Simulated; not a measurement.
Relaxation of Al3Si (start arrangement: centred triangle, atoms in the order Al-Al-Al-Si). Method: PBE-D3(BJ)/def2-TZVP, unrestricted.

Input:
```yaml
crystal:
  periodic: [false, false, false]
  atoms:
    - { symbol: Al, position_ang: [0.0, 0.0, 0.0] }
    - { symbol: Al, position_ang: [2.4668, 0.0, 0.0] }
    - { symbol: Al, position_ang: [-1.2334, 2.1364, 0.0] }
    - { symbol: Si, position_ang: [-1.2334, -2.1364, 0.0] }
basis:
  gaussian: { orbitals: def2-TZVP }
hamiltonian:
  xc: pbe
  dispersion: d3bj
magnetization:
  spin_polarized: true
  initial_magnetization: 1
relax:
  f_tol: 0.004
  max_steps: 150
  escape_saddle: false
```

Output:

```
[...]
relax step   8: F+E_penalty+E_count = -27650.96129857 eV  Δ(F+E_penalty+E_count) = -2.197e-1 eV  max|allowed force component| = 4.005e-1 eV/Å  Δτ_max = 0.1967 Å  (88 SCF iters, accepted)
these checks for a lower state are left out or cut short: starts, cluster_reference, orbital_swaps, neighbouring_geometries, increment
integrals: 0.07 GiB planned
1029 factors; their error is unknown
mean field: 0.61 GiB planned
mean field evaluation 384: about -27651.0353 eV, gradient 9.2e-4 eV
mean field -27651.03528507 eV, -1016.1568041814 hartree, gradient 1.0e-5 eV, S^2 0.999052; 0 other end points of the search recorded, 0 dependent functions left out
the calculation of the forces begins
reference -27651.03531898 eV, -1016.1568054275 hartree; 27, 26 occupied and 121, 122 virtual orbitals, 1029 factors
relax step   9: F+E_penalty+E_count = -27651.23984424 eV  Δ(F+E_penalty+E_count) = -2.785e-1 eV  max|allowed force component| = 4.839e-1 eV/Å  Δτ_max = 0.1921 Å  (60 SCF iters, accepted)
these checks for a lower state are left out or cut short: starts, cluster_reference, orbital_swaps, neighbouring_geometries, increment
integrals: 0.07 GiB planned
1029 factors; their error is unknown
mean field: 0.61 GiB planned
mean field -27651.36448784 eV, -1016.1689021602 hartree, gradient 3.1e-5 eV, S^2 1.236228; 0 other end points of the search recorded, 0 dependent functions left out
the calculation of the forces begins
reference -27651.36452230 eV, -1016.1689034265 hartree; 27, 26 occupied and 121, 122 virtual orbitals, 1029 factors
relax step  10: F+E_penalty+E_count = -27651.56109711 eV  Δ(F+E_penalty+E_count) = -3.213e-1 eV  max|allowed force component| = 6.082e-1 eV/Å  Δτ_max = 0.1952 Å  (46 SCF iters, accepted)
these checks for a lower state are left out or cut short: starts, cluster_reference, orbital_swaps, neighbouring_geometries, increment
integrals: 0.07 GiB planned
1029 factors; their error is unknown
mean field: 0.62 GiB planned
mean field -27651.70768531 eV, -1016.1815144345 hartree, gradient 1.2e-5 eV, S^2 1.417314; 0 other end points of the search recorded, 0 dependent functions left out
the calculation of the forces begins
reference -27651.70771972 eV, -1016.1815156989 hartree; 27, 26 occupied and 121, 122 virtual orbitals, 1029 factors
relax step  11: F+E_penalty+E_count = -27651.88574507 eV  Δ(F+E_penalty+E_count) = -3.246e-1 eV  max|allowed force component| = 6.772e-1 eV/Å  Δτ_max = 0.1948 Å  (54 SCF iters, accepted)
these checks for a lower state are left out or cut short: starts, cluster_reference, orbital_swaps, neighbouring_geometries, increment
integrals: 0.08 GiB planned
1029 factors; their error is unknown
mean field: 0.62 GiB planned
mean field evaluation 416: about -27651.7118 eV, gradient 4.8e0 eV
mean field -27652.04666315 eV, -1016.1939716403 hartree, gradient 1.6e-5 eV, S^2 1.275797; 0 other end points of the search recorded, 0 dependent functions left out
the calculation of the forces begins
reference -27652.04669655 eV, -1016.1939728679 hartree; 27, 26 occupied and 121, 122 virtual orbitals, 1029 factors
relax step  12: F+E_penalty+E_count = -27652.22088514 eV  Δ(F+E_penalty+E_count) = -3.351e-1 eV  max|allowed force component| = 6.141e-1 eV/Å  Δτ_max = 0.1951 Å  (52 SCF iters, accepted)
these checks for a lower state are left out or cut short: starts, cluster_reference, orbital_swaps, neighbouring_geometries, increment
integrals: 0.08 GiB planned
1029 factors; their error is unknown
mean field: 0.62 GiB planned
mean field -27652.15242426 eV, -1016.1978582893 hartree, gradient 6.6e-6 eV, S^2 0.782298; 0 other end points of the search recorded, 0 dependent functions left out
the calculation of the forces begins
reference -27652.15245608 eV, -1016.1978594587 hartree; 27, 26 occupied and 121, 122 virtual orbitals, 1029 factors
relax step  13: F+E_penalty+E_count = -27652.32824898 eV  Δ(F+E_penalty+E_count) = -1.074e-1 eV  max|allowed force component| = 1.043e0 eV/Å  Δτ_max = 0.1934 Å  (81 SCF iters, accepted)
these checks for a lower state are left out or cut short: starts, cluster_reference, orbital_swaps, neighbouring_geometries, increment
integrals: 0.08 GiB planned
1029 factors; their error is unknown
mean field: 0.62 GiB planned
mean field evaluation 448: about -27652.2348 eV, gradient 1.0e-4 eV
mean field -27652.23479933 eV, -1016.2008855176 hartree, gradient 1.3e-5 eV, S^2 0.764251; 0 other end points of the search recorded, 0 dependent functions left out
the calculation of the forces begins
reference -27652.23483124 eV, -1016.2008866902 hartree; 27, 26 occupied and 121, 122 virtual orbitals, 1029 factors
relax step  14: F+E_penalty+E_count = -27652.41200752 eV  Δ(F+E_penalty+E_count) = -8.376e-2 eV  max|allowed force component| = 4.386e-1 eV/Å  Δτ_max = 0.0794 Å  (55 SCF iters, accepted)
these checks for a lower state are left out or cut short: starts, cluster_reference, orbital_swaps, neighbouring_geometries, increment
integrals: 0.08 GiB planned
1029 factors; their error is unknown
mean field: 0.62 GiB planned
mean field -27652.24869584 eV, -1016.2013962047 hartree, gradient 1.2e-5 eV, S^2 0.762164; 0 other end points of the search recorded, 0 dependent functions left out
the calculation of the forces begins
reference -27652.24872800 eV, -1016.2013973865 hartree; 27, 26 occupied and 121, 122 virtual orbitals, 1029 factors
relax step  15: F+E_penalty+E_count = -27652.43085934 eV  Δ(F+E_penalty+E_count) = -1.885e-2 eV  max|allowed force component| = 1.042e-1 eV/Å  Δτ_max = 0.0792 Å  (52 SCF iters, accepted)
these checks for a lower state are left out or cut short: starts, cluster_reference, orbital_swaps, neighbouring_geometries, increment
integrals: 0.08 GiB planned
1029 factors; their error is unknown
mean field: 0.62 GiB planned
mean field -27652.24681534 eV, -1016.2013270977 hartree, gradient 1.9e-5 eV, S^2 0.762327; 0 other end points of the search recorded, 0 dependent functions left out
the calculation of the forces begins
reference -27652.24684742 eV, -1016.2013282764 hartree; 27, 26 occupied and 121, 122 virtual orbitals, 1029 factors
relax step  16: F+E_penalty+E_count = -27652.42486023 eV  Δ(F+E_penalty+E_count) = +5.999e-3 eV  max|allowed force component| = 1.939e-1 eV/Å  Δτ_max = 0.0622 Å  (47 SCF iters, rejected (line search))
these checks for a lower state are left out or cut short: starts, cluster_reference, orbital_swaps, neighbouring_geometries, increment
integrals: 0.08 GiB planned
1029 factors; their error is unknown
mean field: 0.62 GiB planned
mean field evaluation 480: about -27652.2539 eV, gradient 2.7e-5 eV
mean field -27652.25388825 eV, -1016.2015870224 hartree, gradient 9.5e-6 eV, S^2 0.762325; 0 other end points of the search recorded, 0 dependent functions left out
the calculation of the forces begins
reference -27652.25392034 eV, -1016.2015882017 hartree; 27, 26 occupied and 121, 122 virtual orbitals, 1029 factors
relax step  17: F+E_penalty+E_count = -27652.43355853 eV  Δ(F+E_penalty+E_count) = -2.699e-3 eV  max|allowed force component| = 1.862e-2 eV/Å  Δτ_max = 0.0311 Å  (53 SCF iters, accepted)
these checks for a lower state are left out or cut short: starts, cluster_reference, orbital_swaps, neighbouring_geometries, increment
integrals: 0.08 GiB planned
1029 factors; their error is unknown
mean field: 0.62 GiB planned
mean field -27652.25363816 eV, -1016.2015778316 hartree, gradient 4.3e-6 eV, S^2 0.762291; 0 other end points of the search recorded, 0 dependent functions left out
the calculation of the forces begins
reference -27652.25367026 eV, -1016.2015790113 hartree; 27, 26 occupied and 121, 122 virtual orbitals, 1029 factors
relax step  18: F+E_penalty+E_count = -27652.43366826 eV  Δ(F+E_penalty+E_count) = -1.097e-4 eV  max|allowed force component| = 1.589e-3 eV/Å  Δτ_max = 0.0059 Å  (51 SCF iters, accepted)
integrals: 0.08 GiB planned
1029 factors; their error is unknown
mean field: 0.62 GiB planned
mean field evaluation 512: about -27652.2536 eV, gradient 4.4e-3 eV
mean field evaluation 544: about -27649.5034 eV, gradient 5.5e0 eV
mean field evaluation 576: about -27650.8832 eV, gradient 1.4e0 eV
mean field -27652.25363816 eV, -1016.2015778316 hartree, gradient 4.3e-6 eV, S^2 0.762291; 11 other end points of the search recorded, 0 dependent functions left out
the calculation of the forces begins
reference -27652.25367026 eV, -1016.2015790113 hartree; 27, 26 occupied and 121, 122 virtual orbitals, 1029 factors
Total energy: -27652.43370037 eV, -1016.2081949957 hartree
Atom 0 at     0.722632     1.251124     0.026921 Å, force     0.000171     0.000233     0.000628 eV/Å
Atom 1 at     1.754035    -1.098486    -0.000600 Å, force     0.000867    -0.001305    -0.000712 eV/Å
Atom 2 at    -1.827966     0.970479    -0.000602 Å, force    -0.001589     0.000070    -0.000712 eV/Å
Atom 3 at    -0.648702    -1.123117    -0.025719 Å, force     0.000551     0.001002     0.000796 eV/Å
Dipole moment:     0.049032     0.084888     0.002494 e Å
```

Vibrations at the relaxed geometry, end of the output:

```
these checks for a lower state are left out or cut short: stability, starts, cluster_reference, orbital_swaps, neighbouring_geometries, increment
integrals: 0.08 GiB planned
1029 factors; their error is unknown
mean field: 0.62 GiB planned
mean field -27652.25363324 eV, -1016.2015776507 hartree, gradient 1.9e-6 eV, S^2 0.762290; 0 other end points of the search recorded, 0 dependent functions left out
the calculation of the forces begins
reference -27652.25366534 eV, -1016.2015788304 hartree; 27, 26 occupied and 121, 122 virtual orbitals, 1029 factors
Total energy: -27652.43370037 eV, -1016.2081949957 hartree
Atom 0 at     0.722632     1.251124     0.026921 Å, force     0.000172     0.000233     0.000627 eV/Å
Atom 1 at     1.754035    -1.098486    -0.000600 Å, force     0.000868    -0.001304    -0.000711 eV/Å
Atom 2 at    -1.827966     0.970479    -0.000602 Å, force    -0.001589     0.000070    -0.000712 eV/Å
Atom 3 at    -0.648702    -1.123117    -0.025719 Å, force     0.000549     0.001002     0.000795 eV/Å
Dipole moment:     0.049032     0.084886     0.002494 e Å
Vibrations: 92.93 182.27 192.20 264.52 349.16 389.68 cm⁻¹, zero-point energy 0.091175 eV
```

Outcome: the atoms rearrange to a network that is planar, 5 bonds (2 Al with 2 neighbours, 1 Al with 3 neighbours, 1 Si with 3 neighbours); minimum. The multiplicity was held at 2; other spin states were not compared, and one may lie lower. <S²> = 0.76. Bonds are judged by distance (1.2 times the sum of covalent radii, 1.32 for bridging hydrogen, 1.5 where pieces are held stiffly; atoms across a flat four-ring of two O, N, S or halogen bridges, and doubly bridged s-block atoms, are not joined).
